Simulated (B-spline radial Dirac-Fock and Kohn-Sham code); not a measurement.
# Ionisation of each subshell: Po⁴⁺

System: Po⁴⁺, 1s2 2s2 2p6 3s2 3p6 3d10 4s2 4p6 4d10 4f14 5s2 5p6 5d10 6s1 6p1 (an excited configuration); nuclear rms radius 5.5628 fm (A = 209).

Input of the calculation (task.json; shells as n, l, electrons):

```json
{"items": [{
  "Z": 84,
  "q": 4,
  "cfg": [[1, 0, 2], [2, 0, 2], [2, 1, 6], [3, 0, 2], [3, 1, 6], [3, 2, 10], [4, 0, 2], [4, 1, 6], [4, 2, 10], [4, 3, 14], [5, 0, 2], [5, 1, 6], [5, 2, 10], [6, 0, 1], [6, 1, 1]],
  "A": 209,
  "rrms": 5.5628,
  "do": ["binding"]
}]}
```

Launch: `python xray_run.py task.json out`

Model: relaxed Dirac-Fock hole states (ΔSCF) with Breit and QED corrections and a finite nucleus. Program: a radial atomic solver. Correlation and solid-state effects are left out. Energies are counted from the vacuum level. Subshells whose hole state is unreliable or did not converge are left out.

All terms are in eV, carry their sign (relaxation lowers the binding energy) and add up to the binding energy; ⟨r⟩ is the mean radius of the orbital in the initial state.

```tsv
subshell	−ε (Koopmans)	relaxation	Breit	self-energy	vacuum polarisation	binding energy	⟨r⟩ (bohr)
K (1s)	93780.0	-95.58	-350.60	-238.39	52.55	93148.0	0.016
L1 (2s)	17114.4	-56.79	-41.45	-36.75	7.70	16987.1	0.065
L2 (2p1/2)	16422.7	-61.96	-68.60	-1.75	0.62	16291.0	0.053
L3 (2p3/2)	13962.7	-57.41	-39.02	-3.15	-0.25	13862.9	0.062
M1 (3s)	4260.0	-31.29	-7.82	-8.58	1.77	4214.1	0.168
M2 (3p1/2)	3948.8	-32.61	-13.36	-0.61	0.15	3902.4	0.159
M3 (3p3/2)	3389.4	-30.10	-7.01	-0.81	-0.07	?	0.175
M4 (3d3/2)	2886.8	-33.42	-5.83	0.58	-0.08	2848.1	0.152
M5 (3d5/2)	2769.7	-32.56	-3.76	0.27	-0.08	2733.6	0.157
N1 (4s)	1064.0	-12.96	-1.65	-2.19	0.45	1047.7	0.370
N2 (4p1/2)	927.2	-12.90	-2.91	-0.11	0.04	911.3	0.371
N3 (4p3/2)	786.5	-11.52	-1.29	-0.16	-0.02	773.5	0.404
N4 (4d3/2)	564.2	-11.52	-0.83	0.16	-0.02	552.0	0.407
N5 (4d5/2)	537.7	-11.09	-0.36	0.09	-0.02	526.3	0.418
N6 (4f5/2)	246.9	-11.29	0.14	0.13	-0.02	235.8	0.425
N7 (4f7/2)	240.7	-11.06	0.33	0.10	-0.02	230.1	0.430
O2 (5p1/2)	189.0	-3.05	-0.49	-0.01	0.00	185.5	0.868
O3 (5p3/2)	161.1	-2.51	-0.17	-0.02	-0.01	158.4	0.948
O4 (5d3/2)	86.66	-1.85	-0.04	0.04	-0.01	84.79	1.126
O5 (5d5/2)	82.94	-1.70	0.02	0.02	-0.01	81.28	1.162
P1 (6s)	59.31	-0.31	-0.05	-0.09	0.02	58.88	1.907
P2,3 (6p)	44.24	-0.14	-0.04	0.00	0.00	44.05	2.352
```

Question: Which binding energy belongs in the row of M3 (3p3/2)?

Answer: 3351.4 eV, the sum of the terms in that row (to rounding).

For the deepest level, K (1s), the Breit terms make up -0.376 % of the binding energy, QED -0.200 % and orbital relaxation -0.103 %.
